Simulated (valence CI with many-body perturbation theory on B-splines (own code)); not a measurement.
Mc¹⁰⁺: magnetic and hyperfine properties of the levels

Method: relativistic CI+MBPT: five valence electrons over a frozen Dirac-Fock core [Rn] 5f14, a basis of 7 s, 7 p, 8 d, 6 f, 4 g, 1 h functions for each j, with the one-electron correlation potential Σ1, the two-electron term Σ2, the three-electron term Σ3, Breit, model QED; selected CI, second order for the rest, scaled by the run's own slope (own B-spline code, finite nucleus).

No measured levels were compared; by estimate terms of the open shell hold to 2 to 4 % of their energy, and close levels can change places. Among the levels kept, up to 1300 cm⁻¹ of a level comes from second order outside the variational space, and about a tenth of that is noise between levels of different J, which matters for small intervals. Excitations out of the core, of the other parity, are not computed and may begin above about 43.4 eV (a cautious bound); beyond it only levels of the ground parity were kept, without lifetimes. The start configuration was taken from a lighter ion of the sequence.

A/g_I is the dipole constant over the nuclear g factor μ/I (μ in nuclear magnetons, uniformly magnetised nucleus), B/Q the quadrupole constant per barn. Both hold the static response of the core; the bare values leave it out. Large factors of s and p1/2 electrons are usually good to 5 to 10 %; those of open d and f shells near neutrality can be off by tens of per cent, and small factors of p3/2, d and f electrons come from cancelling terms and can be off by a factor of two or in sign, in half-filled shells by more. B is blank for J = 1/2, where it vanishes, and for nearly pure S terms. Energies count from the lowest level.

Levels are named by their leading jj configuration (3d3/2^4 stands for four electrons in 3d with j = 3/2), which in mixed levels can hold well under half, so a name can repeat and another be missing. Letters in brackets count levels of one name in rising energy.

| Level | E (cm⁻¹) | g | A/g_I (MHz) | A/g_I bare | B/Q (MHz/b) | B/Q bare |
| --- | --- | --- | --- | --- | --- | --- |
| (6d3/2^4 6d5/2) J=5/2 | 0.0 | 1.359 | -3420 | 1930 | 4630 | 3170 |
| (6d3/2^3 6d5/2^2) J=5/2 [a] | 37164 | 1.338 | -2520 | 820 | 1840 | 1170 |
| (6d3/2^3 6d5/2^2) J=7/2 [a] | 50273 | 1.171 | -48.9 | 2360 | 6410 | 5470 |
| (6d3/2^3 6d5/2^2) J=3/2 [a] | 51400 | 1.196 | -655 | 3780 | 4660 | 3880 |
| (6d3/2^3 6d5/2^2) J=11/2 | 53990 | 1.120 | 303 | 3330 | -1120 | -1810 |
| (6d3/2^3 6d5/2^2) J=9/2 | 57522 | 1.147 | -28.4 | 2880 | 5900 | 4850 |
| (6d3/2^3 6d5/2^2) J=5/2 [b] | 59277 | 1.145 | -541 | 2590 | -48.2 | 204 |
| (6d3/2^3 6d5/2^2) J=1/2 | 60992 | 1.794 | 4940 | 10300 |  |  |
| (6d3/2^3 6d5/2^2) J=7/2 [b] | 65560 | 1.078 | 460 | 3380 | -6650 | -5740 |
| (6d3/2^3 6d5/2^2) J=3/2 [b] | 79481 | 0.793 | 3920 | 5300 | -5980 | -5080 |
| (6d3/2^2 6d5/2^3) J=5/2 [a] | 87327 | 1.292 | -1200 | 783 | 271 | 85.3 |
| (6d3/2^2 6d5/2^3) J=7/2 [a] | 95561 | 1.221 | -823 | 2080 | 116 | 165 |
| (6d3/2^2 6d5/2^3) J=11/2 | 98529 | 1.090 | 1060 | 3320 | 22.4 | -71.6 |
| (6d3/2^2 6d5/2^3) J=9/2 [a] | 99366 | 1.150 | 713 | 3240 | -678 | -549 |
| (6d3/2^2 6d5/2^3) J=1/2 [a] | 100510 | 0.533 | 9940 | 11800 |  |  |
| (6d3/2^2 6d5/2^3) J=3/2 [a] | 104110 | 1.170 | 412 | 3290 | 72.8 | -89.5 |
| (6d3/2^2 6d5/2^3) J=5/2 [b] | 104860 | 1.005 | 1680 | 3570 | -957 | -671 |
| (6d3/2^2 6d5/2^3) J=13/2 | 105450 | 1.076 | 1070 | 3530 | -72.0 | -124 |
| (6d3/2^2 6d5/2^3) J=9/2 [b] | 113130 | 1.113 | 728 | 3260 | 389 | 412 |
| (6d3/2^2 6d5/2^3) J=7/2 [b] | 113180 | 0.999 | 1910 | 4310 | 291 | 367 |
| (6d3/2^2 6d5/2^3) J=5/2 [c] | 114840 | 1.051 | 2260 | 4370 | 730 | 498 |
| (6d3/2^2 6d5/2^3) J=3/2 [b] | 116940 | 0.859 | 3290 | 4920 | 549 | 481 |
| (6d3/2^2 6d5/2^3) J=1/2 [b] | 120810 | 1.821 | 16500 | 20800 |  |  |
| (6d3/2^2 6d5/2^3) J=7/2 [c] | 122320 | 1.045 | 1220 | 3850 | -904 | -762 |
| (6d3/2^4 7s) J=1/2 | 124390 | 2.464 | 389000 | 367000 |  |  |
| (6d3/2^2 6d5/2^3) J=9/2 [c] | 131270 | 1.107 | 1150 | 3590 | 1710 | 1780 |
| (6d3/2^2 6d5/2^3) J=3/2 [c] | 143760 | 1.187 | -1720 | 1290 | -1650 | -1290 |
| (6d3/2 6d5/2^4) J=5/2 [a] | 144710 | 1.292 | -1160 | 2830 | -706 | -450 |
| (6d3/2 6d5/2^4) J=5/2 [b] | 149830 | 1.128 | 1980 | 2430 | 153 | 533 |
| (6d3/2 6d5/2^4) J=7/2 [a] | 156010 | 1.189 | 65.2 | 2820 | -7190 | -6170 |
| (6d3/2 6d5/2^4) J=3/2 [a] | 157580 | 1.047 | 12200 | 12300 | -4530 | -3920 |
| (6d3/2 6d5/2^4) J=11/2 | 160220 | 1.075 | 1290 | 3500 | 1040 | 1740 |
| (6d3/2^3 6d5/2 7s) J=3/2 [a] | 160530 | 1.711 | 116000 | 110000 | 1100 | 741 |
| (6d3/2 6d5/2^4) J=9/2 | 165390 | 1.117 | 1750 | 3930 | -7010 | -5920 |
| (6d3/2 6d5/2^4) J=5/2 [c] | 169670 | 1.120 | 785 | 3250 | 663 | 435 |
| (6d3/2 6d5/2^4) J=7/2 [b] | 171560 | 1.008 | 2360 | 3990 | 7870 | 6650 |
| (6d3/2^3 6d5/2 7s) J=5/2 [a] | 174630 | 1.456 | 65100 | 63400 | 5690 | 4570 |
| (6d3/2^3 6d5/2 7s) J=1/2 | 176140 | 1.199 | -86300 | -80800 |  |  |
| (6d3/2^3 6d5/2 7s) J=7/2 [a] | 178660 | 1.222 | 24400 | 25700 | 4570 | 3190 |
| (6d3/2^3 6d5/2 7s) J=9/2 | 178740 | 1.236 | 50700 | 50000 | -679 | -1760 |

Time and hardware: the calculation behind this needed 27 min (wall time) on one thread of Intel Xeon at 2.3 GHz. The host was shared with other jobs, which can slow a run.
